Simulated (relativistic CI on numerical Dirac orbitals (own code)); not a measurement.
**Electric-dipole transitions in Fm LXXII**

Computed by Dirac-Coulomb-Breit CI, orbitals from a KLI potential per configuration, model QED, unscaled Slater integrals (own radial code, finite nucleus).

Configuration list (outside the closed core [Ar]): 3d10.4s, 3d10.4p, 3d10.4d, 3d10.4f, 3d10.5s, 3d10.5p, 3d10.5d, 3d10.5f, 3d10.5g, 3d9.4s2, 3d10.6s, 3d10.6p, 3d10.6d, 3d9.4s.4p, 3d10.6f, 3d10.7s, 3d9.4s.4d, 3d9.4s.4f, 3d10.8s, 3d9.4s.5s, 3d9.4s.5p, 3d9.4s.5d, 3d9.4s.5f. Double excitations out of closed p, d and f shells are left out; levels of such configurations are missing from the list, as are those of other unlisted configurations, and high levels can miss mixing partners.

| λ vac (nm) | Lower | Upper | A (s⁻¹) | log gf | S velocity/length |
| --- | --- | --- | --- | --- | --- |
| 0.25951 | 3d10.4s 2S_1/2 [1] | 3d9.4s.4f 2P°_3/2 [120] | 1.09e+15 | 0.64 | 0.94 |
| 0.25977 | 3d10.4s 2S_1/2 [1] | 3d9.4s.4f 2P°_1/2 [117] | 1.51e+15 | 0.48 | 0.94 |
| 0.26001 | 3d10.4s 2S_1/2 [1] | 3d9.4s.4f 2P°_3/2 [115] | 4.08e+14 | 0.22 | 0.94 |
| 0.27356 | 3d10.4s 2S_1/2 [1] | 3d9.4s.4f 2P°_1/2 [106] | 1.10e+15 | 0.39 | 0.94 |
| 0.27361 | 3d10.4s 2S_1/2 [1] | 3d9.4s.4f 2P°_3/2 [105] | 1.12e+15 | 0.70 | 0.94 |
| 0.43890 | 3d10.4d 2D_5/2 [5] | 3d10.6f 2F°_7/2 [33] | 4.25e+13 | -0.01 | 0.97 |
| 0.57878 | 3d10.4p 2P°_3/2 [3] | 3d10.5d 2D_5/2 [12] | 3.51e+13 | 0.02 | 1.00 |
| 0.61591 | 3d10.4d 2D_3/2 [4] | 3d10.5f 2F°_5/2 [13] | 6.56e+13 | 0.35 | 0.99 |
| 0.64249 | 3d10.4d 2D_5/2 [5] | 3d10.5f 2F°_7/2 [14] | 7.13e+13 | 0.55 | 0.99 |
| 0.71145 | 3d10.4f 2F°_5/2 [6] | 3d10.5g 2G_7/2 [15] | 1.23e+14 | 0.87 | 1.00 |
| 0.72111 | 3d10.4f 2F°_7/2 [7] | 3d10.5g 2G_9/2 [16] | 1.25e+14 | 0.99 | 0.99 |
| 1.1657 | 3d10.5d 2D_3/2 [11] | 3d10.6f 2F°_5/2 [32] | 1.55e+13 | 0.28 | 0.99 |
| 1.2105 | 3d10.5d 2D_5/2 [12] | 3d10.6f 2F°_7/2 [33] | 1.74e+13 | 0.49 | 1.00 |
| 1.6418 | 3d9.4s.4p 2F°_5/2 [26] | 3d9.4s.4d 2G_7/2 [72] | 9.18e+12 | 0.47 | 1.00 |
| 1.6435 | 3d9.4s.4p 2F°_7/2 [19] | 3d9.4s.4d 2G_9/2 [46] | 9.17e+12 | 0.57 | 1.00 |
| 1.6498 | 3d10.4p 2P°_1/2 [2] | 3d10.4d 2D_3/2 [4] | 9.24e+12 | 0.18 | 1.01 |
| 1.7837 | 3d9.4s2 2D_5/2 [17] | 3d9.4s.4p 2D°_5/2 [41] | 1.06e+13 | 0.48 | 0.94 |
| 1.7925 | 3d9.4s2 2D_5/2 [17] | 3d9.4s.4p 2P°_3/2 [40] | 1.06e+13 | 0.31 | 0.94 |
| 1.7941 | 3d9.4s2 2D_3/2 [22] | 3d9.4s.4p 2F°_5/2 [55] | 1.05e+13 | 0.48 | 0.94 |
| 1.7963 | 3d9.4s2 2D_5/2 [17] | 3d9.4s.4p 2F°_7/2 [39] | 1.06e+13 | 0.61 | 0.94 |
| 1.8188 | 3d10.4s 2S_1/2 [1] | 3d10.4p 2P°_3/2 [3] | 7.20e+12 | 0.16 | 0.88 |
| 3.4406 | 3d10.5p 2P°_1/2 [9] | 3d10.5d 2D_3/2 [11] | 2.88e+12 | 0.31 | 1.01 |
| 3.5475 | 3d10.4d 2D_3/2 [4] | 3d10.4f 2F°_5/2 [6] | 8.54e+11 | -0.01 | 1.04 |
| 3.6297 | 3d10.4p 2P°_3/2 [3] | 3d10.4d 2D_5/2 [5] | 1.16e+12 | 0.14 | 1.02 |
| 3.7830 | 3d10.5s 2S_1/2 [8] | 3d10.5p 2P°_3/2 [10] | 2.19e+12 | 0.27 | 1.01 |
| 4.4262 | 3d10.4d 2D_5/2 [5] | 3d10.4f 2F°_7/2 [7] | 4.74e+11 | 0.05 | 1.05 |
| 6.1898 | 3d10.6p 2P°_1/2 [24] | 3d10.6d 2D_3/2 [30] | 1.11e+12 | 0.41 | 1.02 |
| 7.4552 | 3d10.5p 2P°_3/2 [10] | 3d10.5d 2D_5/2 [12] | 3.79e+11 | 0.28 | 1.01 |
| 7.6791 | 3d10.5d 2D_3/2 [11] | 3d10.5f 2F°_5/2 [13] | 2.98e+11 | 0.20 | 1.00 |
| 9.5997 | 3d10.5d 2D_5/2 [12] | 3d10.5f 2F°_7/2 [14] | 1.65e+11 | 0.26 | 1.00 |

Terms are leading LS components. Brackets give the number of a level in order of energy, since labels repeat. The list gives strong lines, with weight on those to low levels, among the lowest 135 of 227 levels, so that lines to higher ones, which can be the strongest, are missing. Levels whose partners in the same complex of configurations lie outside the list can be far off, and so can their lines. Rates are taken at the computed energies, electric ones in the length gauge. A velocity-to-length ratio far from 1 marks an uncertain rate.

At this charge energies of transitions that change n are usually good to better than 1 %, and those within a shell (Δn = 0) to a few per cent.

Task: From the table, what is the radiative lifetime of 3d10.6f 2F°_7/2?

Result: The listed rates from this level add up to about 5.99e+13 s⁻¹, 99 % of its decay; with all channels τ = 1.65e-14 s.

LS names give the leading component of a level, which can be under half, so a name can repeat, a term be missing and a line seem to break the LS rules.

Run time: the calculation behind this needed 1.1 s of wall time on one thread of Intel Xeon 6975P-C (Granite Rapids). The host was shared with other jobs, which can slow a run.
